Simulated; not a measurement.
Rn4+, configuration [Xe] 4f14 5d10 6s1 6p3 (not the ground configuration). All-electron calculation, scalar-relativistic Kohn-Sham, LDA (Slater exchange, Perdew-Wang correlation), spin-polarised, spherical densities, finite nucleus; open shells are filled with parallel spins first (spin-orbit coupling, left out, can overturn this in heavy ions); Fermi nuclear charge, rms radius 5.6915 fm. Program: a radial shooting solver on a logarithmic mesh with Libxc functionals.

Unscreened Slater integrals over Kohn-Sham orbitals (hartree). They are taken over the spin-up orbitals.

integral,value
"F0(6p,6p)",0.43624
"F2(6p,6p)",0.24163
"F0(6p,6s)",0.46982
"G1(6p,6s)",0.30024
"F0(6p,5d)",0.52584
"F2(6p,5d)",0.18294
"G1(6p,5d)",0.063448
"G3(6p,5d)",0.058229
"F0(6p,5p)",0.54071
"F2(6p,5p)",0.15127
"G0(6p,5p)",0.027230
"G2(6p,5p)",0.037427
"F0(6s,6s)",0.51773
"F0(6s,5d)",0.60537
"G2(6s,5d)",0.11881
"F0(6s,5p)",0.62737
"G1(6s,5p)",0.054496
"F0(5d,5d)",0.84299
"F2(5d,5d)",0.44562
"F4(5d,5d)",0.30095
"F0(5d,5p)",0.92163
"F2(5d,5p)",0.47549
"G1(5d,5p)",0.58718
"G3(5d,5p)",0.36807
"F0(5p,5p)",1.0331
"F2(5p,5p)",0.55747

Derived for the open shells (J is the average intra-shell exchange parameter used in DFT+U). 6p: J = F2/5 = 0.04833 hartree.

Run time: the run behind this took 0.22 s of wall time on one thread (processor not recorded).
